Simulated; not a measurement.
Task: All-electron atom: Pa LXXIX in [Ne] 3s2 3p1. All-electron calculation, scalar-relativistic Kohn-Sham, BLYP, spin-polarised, spherical densities, finite nucleus; open shells are filled with parallel spins first (spin-orbit coupling, left out, can overturn this in heavy ions); Fermi nuclear charge, rms radius 5.6995 fm. Program: a radial shooting solver on a logarithmic mesh with Libxc functionals. Some entries of the table are withheld. Estimate them.

orbital  occ.  eigenvalue (hartree)  <r^2> (bohr^2)
1s up       1             -4426.566       0.0002698
1s down     1             -4426.372       0.0002697
2s up       1             -1037.324             (1)
2s down     1             -1037.170             (2)
2p up       3             -910.7628        0.003473
2p down     3             -910.5558        0.003472
3s up       1             -421.9520         0.02232
3s down     1             -421.1877         0.02233
3p up       1                   (3)         0.02284
3p down     0                   (4)         0.02285

Result: 
(1) 2s up <r^2> (bohr^2): 0.003946
(2) 2s down <r^2> (bohr^2): 0.003945
(3) 3p up eigenvalue (hartree): -385.3702
(4) 3p down eigenvalue (hartree): -384.6134

Run time: the run behind this needed 0.08 s (wall time) on one thread (processor not recorded).
